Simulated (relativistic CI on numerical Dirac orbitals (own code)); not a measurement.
Radial Dirac CI calculation of Cr XI.

Command:

```sh
python run_levels.py task.json out
```

Input:

```
atom Cr  Z=24  charge=10  electrons=14
nucleus A=52  rms_radius_fm=3.6452
hamiltonian dirac-coulomb  breit=on  qed=on  c_scale=1
orbitals kli  potential=per-configuration
slater_scale 1
correlation none
mixing on
grid step=0.0125 r_max=9.3
scf mixing=0.4 start=bare max_iterations=150 tolerance=2e-08 node_fill=0.05
configurations
  [Ne] 3s2 3p2
end
```

Output:

```
SCF 1: [Ne] 3s2 3p2
 iter      energy (Ha)   residual   last orbital (Ha)
    1      -979.609889   5.19e+00    -32.08213
    2     -1000.528086   3.17e+00    -21.74686
    3     -1010.842320   4.05e-01     -9.58682
    4     -1011.030105   3.02e-01    -10.23185
    5     -1011.176615   2.59e-03     -9.77666
    6     -1011.176676   9.44e-04     -9.78356
    7     -1011.176645   1.16e-04     -9.78422
    8     -1011.176647   5.65e-06     -9.78402
    9     -1011.176647   5.09e-07     -9.78401
   10     -1011.176647   5.13e-09     -9.78401
orbital energies (Ha): 1s -226.1330  2s -34.4551  2p1/2 -30.8106  2p3/2 -30.4880  3s -10.9342  3p1/2 -9.8406  3p3/2 -9.7840
configuration averages (Ha): Dirac-Coulomb, Breit, QED
  3p2                          -1011.176647    0.348402    0.238582
levels: no., configuration, term, J, E (cm-1), weight
   1 3p2                    3P   0                0.0  0.98
   2 3p2                    3P   1             5403.5  1.00
   3 3p2                    3P   2            12130.2  0.96
   4 3p2                    1D   2            40760.1  0.96
   5 3p2                    1S   0            86610.8  0.98
lowest total energy -1010.701225 Ha
end: converged
```

Against the reference input this run has: start potential bare. The reference run ends at -1010.701225 Ha with Breit and QED terms. The change (start potential bare) leaves the energy and the levels as they were.

Run time about 0.04 s of CPU on one thread of Neoverse-V2 (shared host).
